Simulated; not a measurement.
The numbers below are computed, except where a source is named.
All-electron atom: Th II in [Hg] 6p5 6d1 7s2 7d1 (not the ground configuration).

Code: a radial shooting solver on a logarithmic mesh with Libxc functionals. Model: scalar-relativistic Kohn-Sham, LDA (Slater exchange, Perdew-Wang correlation), spin-unpolarised, spherical densities, point nucleus.

Energy parts (hartree):
total: -26432.8990
kinetic: 30839.5080
electron-nucleus: -66657.6530
Hartree: 9824.8474
exchange-correlation: -439.6014

Orbitals (lengths in bohr, moments of r in powers of bohr; r(90%) holds 90 % of the orbital's charge):
orbital  occ.  eigenvalue (hartree)  r(90%)       <r^4>
1s          2             -4042.308  0.0260   2.197e-07
2s          2             -750.0821  0.0924  0.00003043
2p          6             -627.7306  0.0897  0.00002717
3s          2             -188.4013   0.224    0.001077
3p          6             -154.2623   0.234    0.001266
3d         10             -123.6786   0.220   0.0009749
4s          2             -47.75433   0.475     0.02210
4p          6             -36.59571   0.515     0.03048
4d         10             -25.04724   0.549     0.03870
4f         14             -12.67410   0.576     0.04684
5s          2             -10.96518   0.984      0.4131
5p          6              -7.55247    1.12      0.6820
5d         10              -3.88900    1.35       1.441
6s          2              -2.21061    2.14       9.208
6p          5              -1.34828    2.60       19.99
6d          1              -0.51512    3.84       93.60
7s          2              -0.49217    4.88       248.4
7d          1              -0.13881    9.92        4141

The highest occupied level is 7d at -3.777 eV. The density falls to 0.001 e/bohr^3 at r = 5.25 bohr. Summed over all electrons, <r^2> = 132.0 bohr^2, which gives a Langevin (diamagnetic) susceptibility term of -105 x 10^-6 cm^3/mol.

Run time: the calculation behind this took 0.19 s of wall time on one thread (processor not recorded).
